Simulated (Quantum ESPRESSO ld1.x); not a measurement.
All-electron atom: the thorium ion Th4+ in [Rn].

Calculated with ld1.x of Quantum ESPRESSO 7.5: scalar-relativistic Kohn-Sham, LDA (Slater exchange, Perdew-Wang correlation), spin-polarised, spherical densities, point nucleus.

Energy parts (eV):
total: -719246.8
kinetic: 839155.0
electron-nucleus: -1812187.4
Hartree: 265736.5
exchange-correlation: -11951.0

Orbitals (lengths in bohr, moments of r in powers of bohr; r(90%) holds 90 % of the orbital's charge):
orbital  occ.  eigenvalue (eV)   <1/r>      <r^2>  r(90%)
1s          2          -110015   118.2  0.0002782  0.0260
2s          2         -20429.2   27.83   0.004171  0.0924
2p          6         -17099.9   23.48   0.003691  0.0897
3s          2         -5145.12   10.27    0.02673   0.224
3p          6         -4216.14   9.041    0.02845   0.234
3d         10         -3383.93   8.412    0.02365   0.220
4s          2         -1317.90   4.474     0.1242   0.475
4p          6         -1014.26   3.952     0.1445   0.515
4d         10         -700.011   3.569     0.1583   0.549
4f         14         -363.320   3.221     0.1610   0.576
5s          2         -316.796   2.001     0.5422   0.984
5p          6         -223.923   1.728     0.6904    1.12
5d         10         -124.243   1.423     0.9770    1.35
6s          2         -78.7627  0.8693      2.549    2.14
6p          6         -55.2747  0.7145      3.645    2.57

The highest occupied level is 6p at -55.275 eV. For comparison, the ionisation energy in NIST's Atomic Spectra Database is 58 eV (theoretical). In exact Kohn-Sham theory the highest level is minus the ionisation energy, but local and semilocal functionals leave it too shallow, through self-interaction and a potential that decays too fast; potentials with the right tail come closer. The density falls to 0.001 e/bohr^3 at r = 3.49 bohr. Summed over all electrons, <r^2> = 47.41 bohr^2, which gives a Langevin (diamagnetic) susceptibility term of -37.5 x 10^-6 cm^3/mol.

Beside tabulated values, note that scalar-relativistic runs lack spin-orbit coupling.

The run behind this needed 1 s (wall time) on one thread (processor not recorded).
